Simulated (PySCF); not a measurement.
Species: Ta(NH)F3 (singlet state).
Structure used (PBE0-D3(BJ)/def2-SVP), in Å, numbered top down from 1:
```
atom  x, y, z in Å
Ta1   -0.0026   -0.0036   -0.4716
N2     0.0010    0.0114    1.2803
H3     0.0063    0.0179    2.2926
F4     1.7914   -0.0030   -1.0386
F5    -0.9030    1.5463   -1.0451
F6    -0.8931   -1.5689   -1.0176
```

The closed-shell ground state was solved at several levels (PySCF, density fitting, gas phase). Atoms past krypton carry effective core potentials; spin–orbit coupling is left out.

```
                          level  basis functions  HOMO (eV)  LUMO (eV)  gap (eV)  dipole (D)
                 PBE0/def2-SVPD              132      -8.77      -1.33      7.44        0.78
PBE0/pcSseg-1 (def2-TZVP on Ta)              113      -8.63      -1.16      7.47        0.71
```

(1) What might B3LYP/pcSseg-1 (def2-TZVP on Ta) (113 basis functions) give for the same quantities?

(2) Over all these levels, which gives the widest orbital gap and which the narrowest?

(3) How far do the dipole and the HOMO energy spread over the levels?

## Answers

(1) HOMO -8.34 eV, LUMO -1.41 eV, gap 6.93 eV, dipole 0.69 D.

(2) PBE0/pcSseg-1 (def2-TZVP on Ta) (global hybrid, 25 % exact exchange) has the widest, 7.47 eV, and B3LYP/pcSseg-1 (def2-TZVP on Ta) (global hybrid, 20 % exact exchange) the narrowest, 6.93 eV. The two share the basis. From the narrowest to the widest the HOMO moves by -0.29 eV and the LUMO by +0.25 eV.

(3) The dipole runs from 0.69 to 0.78 D (mean 0.73 D) and the HOMO from -8.77 to -8.34 eV.

Wall time of the runs with 6 atoms in the input: B3LYP/pcSseg-1 Ta:def2-TZVP NMR shielding, 6.2 s; PBE0/pcSseg-1 Ta:def2-TZVP NMR shielding, 9.4 s; TDDFT PBE0/def2-SVPD, 35 s. They ran on one thread (processor not recorded). The times give a sense of scale, and aren't a controlled comparison.
